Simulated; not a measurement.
Species: the cobalt ion Co2+. Configuration: [Ar] 3d7.

Calculated with a radial shooting solver on a logarithmic mesh with Libxc functionals: non-relativistic Kohn-Sham, MS2 meta-GGA, spin-polarised, spherical densities, point nucleus; open shells are filled with parallel spins first; meta-GGA in the generalised Kohn-Sham scheme.

Energy parts (hartree):
part                       energy
total                 -1381.62684
kinetic                1380.58696
electron-nucleus      -3275.05385
Hartree                 571.46026
exchange-correlation    -58.62022

Orbitals (lengths in bohr, moments of r in powers of bohr; <r^-3> diverges for s and p1/2; r(max) is where P^2 peaks):
orbital  occ.  eigenvalue (hartree)  <r^-3>   r(max)   <1/r>
1s up       1             -277.4809       -  0.03749   26.53
1s down     1             -277.4796       -  0.03749   26.53
2s up       1             -33.41555       -   0.2155   5.723
2s down     1             -33.37088       -   0.2153   5.732
2p up       3             -28.97884   526.1   0.1736   5.657
2p down     3             -28.93751   527.4   0.1735   5.664
3s up       1              -4.53425       -   0.6768   1.802
3s down     1              -4.39853       -   0.6777   1.794
3p up       3              -3.19690   65.20   0.6838   1.674
3p down     3              -3.05779   64.19   0.6851   1.664
3d up       5              -1.04787   6.148   0.6678   1.327
3d down     2              -0.91474   5.844   0.6747   1.289
4s up       0              -0.76104       -    2.100  0.5319
4s down     0              -0.72168       -    2.154  0.5139
4p up       0              -0.53379   4.727    2.486  0.4419
4p down     0              -0.50625   4.218    2.565  0.4246

The highest occupied level is 3d down at -24.891 eV. The density falls to 0.001 e/bohr^3 at r = 2.99 bohr. Virial ratio -V/T = 2.00075. Summed over all electrons, <r^2> = 16.06 bohr^2, which gives a Langevin (diamagnetic) susceptibility term of -12.7 x 10^-6 cm^3/mol. The spin density at the nucleus is -0.858 e/bohr^3 (1s -0.089, 2s -1.740, 3s 0.971), a Fermi contact field of -45 T. For comparison, the ionisation energy in NIST's Atomic Spectra Database is 33.5 eV (semi-empirical). In exact Kohn-Sham theory the highest level is minus the ionisation energy, but local and semilocal functionals leave it too shallow, through self-interaction and a potential that decays too fast; potentials with the right tail come closer. Spin moment in Bohr magnetons: 3. The electron density at the nucleus is 1.338e+04 e/bohr^3.

Time and hardware: the calculation behind this took 0.14 s of wall time on one thread (processor not recorded).
